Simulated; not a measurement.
Results of a calculation; reference values are marked as such.
The astatine ion At+, configuration [Hg] 6p4 (the NIST ground configuration). Code: a radial shooting solver on a logarithmic mesh with Libxc functionals. Model: Dirac Kohn-Sham, Slater X-alpha with alpha = 0.573, spin-unpolarised, spherical densities, finite nucleus; open shells are shared between the two j in proportion to 2j + 1; Fermi nuclear charge, rms radius 5.5391 fm.

Radial electron density D(r) = 4 pi r^2 rho(r):

r (bohr),D(r) (e/bohr)
0.003162,64.10
0.004285,85.38
0.005808,106.5
0.007871,122.1
0.01067,126.5
0.01446,119.5
0.01959,111.8
0.02655,120.6
0.03599,147.0
0.04877,160.7
0.0661,140.6
0.0903,129.6
0.1224,151.3
0.1659,131.6
0.2248,89.98
0.3047,102.2
0.4129,87.75
0.5596,43.95
0.7584,29.74
1.028,20.87
1.393,10.21
1.903,5.059
2.579,2.543
3.495,0.8655
4.737,0.1582
6.42,0.01250
8.701,0.0003223

D(r) has 4 maxima, at r = 0.0102, 0.0472, 0.130, 0.333 bohr, and minima at 0.0202, 0.0840, 0.238 bohr, inside which lie 2.04, 11.04, 30.16 electrons.

The calculation behind this took 0.13 s (wall time) on one thread (processor not recorded).
